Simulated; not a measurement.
Abridged output of a molecular run:

```
Functional definition: HF
1257 factors; integrals over basis functions are off by at most 1.4e-3 eV
mean field evaluation 1: about -10219.4760 eV, gradient 4.6e1 eV
mean field evaluation 2: about -10219.8069 eV, gradient 4.7e1 eV
mean field evaluation 4: about -10224.6063 eV, gradient 4.1e0 eV
mean field evaluation 8: about -10224.6730 eV, gradient 3.5e-1 eV
mean field -10224.67367613 eV, -375.7498270650 hartree, gradient 3.1e-6 eV, S^2 0.000000; 0 other end points of the search recorded, 0 dependent functions left out
4 core orbitals not correlated: weight in the atoms' cores, before any rotation towards them, 1.000 or more for the frozen orbitals, at most 0.000 for the correlated occupied ones
reference -10224.67367613 eV, -375.7498270650 hartree; 23, 23 occupied and 95, 95 virtual orbitals, 1257 factors
second order -28.15714835 eV of doubles, -0.00000000 eV of singles
cycle   1  -27.93564418 eV  change    2.2e-1 eV  update   1.4e-1
cycle   2  -28.60277516 eV  change   -6.7e-1 eV  update   4.4e-2
cycle   3  -28.81164655 eV  change   -2.1e-1 eV  update   3.0e-2
cycle   4  -28.80798387 eV  change    3.7e-3 eV  update   1.1e-2
cycle   5  -28.79463355 eV  change    1.3e-2 eV  update   4.9e-3
cycle   6  -28.79639110 eV  change   -1.8e-3 eV  update   1.9e-3
cycle   7  -28.79634744 eV  change    4.4e-5 eV  update   7.0e-4
cycle   8  -28.79581401 eV  change    5.3e-4 eV  update   3.9e-4
cycle   9  -28.79602317 eV  change   -2.1e-4 eV  update   1.7e-4
cycle  10  -28.79613536 eV  change   -1.1e-4 eV  update   7.9e-5
cycle  11  -28.79606985 eV  change    6.6e-5 eV  update   2.8e-5
cycle  12  -28.79609635 eV  change   -2.7e-5 eV  update   1.5e-5
perturbative correction -0.78748146 eV, -0.0289394100 hartree
Total energy: -10254.25725395 eV, -376.8370034973 hartree
```

Its atoms:

```xyz
12

C     0.8146    0.8150   -1.0408
N     0.1101   -0.2387   -0.3558
C    -1.2297   -0.3950   -0.8622
Cd    0.4657   -0.5524    1.5854
O     0.9509   -1.1025    3.4067
H     0.8635    0.5952   -2.1186
H     0.3420    1.8081   -0.9433
H     1.8446    0.9007   -0.6846
H    -1.8595    0.5051   -0.7509
H    -1.7455   -1.2243   -0.3709
H    -1.1998   -0.6261   -1.9384
H     0.6430   -0.4850    4.0734
```

(1) Which basis set was used?
A. cc-pV(T+d)Z
B. def2-QZVPP
C. def2-SVP
D. def2-TZVPP

(2) Write the keys of the input that set method, charge and spin (a neutral closed shell needs none for the last two).

## Answers

(1) C. It gives 122 functions.

(2) 
```yaml
correlation: {method: ccsd_t}
```

Wall-clock times of runs on this molecule (12 atoms): CCSD(T)/def2-SVP single point, 21 s; CCSD(T)/def2-TZVPP single point, 10 min. They ran on 4 threads of Arm Neoverse V2. The hosts were shared, and the program was a development build.
